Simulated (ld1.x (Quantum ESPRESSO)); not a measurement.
## Scattering properties, ultrasoft potential for Yb (Z = 70)

```
Element                 : ytterbium
Generator               : ld1.x (Quantum ESPRESSO) 7.5
Type                    : ultrasoft
Functional              : PBE
Relativity              : scalar-relativistic
Frozen core             : [Kr] 4d10 4f13
Valence charge          : 11
Reference configuration : 5s2 5p6 5d0 6s0 6p0 (charge +3)
Partial waves           : 5s (bound): rcut 2.20, rcutus 2.40 bohr; 6s (bound, empty): rcut 2.20, rcutus 2.40 bohr; 5p (bound): rcut 1.85, rcutus 2.05 bohr; 6p (bound, empty): rcut 1.85, rcutus 2.05 bohr; 5d (bound, empty): rcut 1.85, rcutus 2.40 bohr; 5d channel at 0.45 Ry: rcut 1.85, rcutus 2.40 bohr
Local potential         : all-electron potential smoothed inside 1.70 bohr (lloc = -1)
Core correction         : none
Augmentation charge     : built from norm-conserving waves at rcut, not smoothed further
```

The phase is arctan(r·u′/u) with u = r·R(r), unwrapped; energies in Ry, scanned from -8 to 5 Ry. A pole is an energy at which the radial function vanishes at the test radius. The pseudo phase is shifted by a multiple of π to meet the all-electron one at the reference energy, and phase errors are pseudo minus all-electron; the curves can meet again beyond the range given. Levels narrower than the energy grid can be missing from the lists of poles.

| channel | radius (bohr) | reference energy (Ry) | poles, all-electron | poles, pseudo | unbroken range about the reference energy with phases within 0.05 rad | phase error 1 Ry above the reference energy (rad) |
| --- | --- | --- | --- | --- | --- | --- |
| s | 2.61 | -1.78 | -6.25, 1.36 | -6.24, 2.31 | not even at the reference energy | +1.482 |
| p | 2.61 | -1.32 | -4.01, 3.09 | -4.01, -2.20 | not even at the reference energy | +1.265 |
| d | 2.61 | -1.84 | -1.02 | -0.92, 0.78 | below 0.3 | +0.027 |

A Bessel basis up to 400 Ry misses an occupied level by 0.95 Ry, so cutoffs and ghosts were not judged. Its overlap operator is not positive definite in a basis up to 400 Ry (lowest eigenvalue s -0.11, d -0.05), so the file is unfit for use: the generalised eigenproblem breaks down once the basis is large enough, and its test numbers describe a broken file.

Phases in the s channel:

```csv
E (Ry),all-electron,pseudo
-8.00,1.395,1.400
-7.52,1.381,1.388
-7.04,1.359,1.368
-6.56,1.272,1.287
-6.08,-1.693,-1.685
-5.60,-1.758,-1.745
-5.12,-1.788,-1.769
-4.64,-1.817,-1.790
-4.16,-1.852,-1.813
-3.68,-1.899,-1.840
-3.20,-1.971,-1.875
-2.72,-2.095,-1.923
-2.24,-2.358,-1.993
-1.76,-3.019,-2.109
-1.28,-3.912,-2.330
-0.80,-4.322,-2.822
-0.32,-4.496,-3.639
0.16,-4.590,-4.171
0.64,-4.650,-4.412
1.12,-4.694,-4.541
1.60,-4.729,-4.623
2.08,-4.761,-4.686
2.56,-4.791,-4.740
3.04,-4.823,-4.796
3.52,-4.859,-4.864
4.00,-4.906,-4.969
4.48,-4.974,-5.180
4.96,-5.087,-5.826
```

Cost: the run behind this needed 3.2 s of wall time on one thread (processor not recorded).
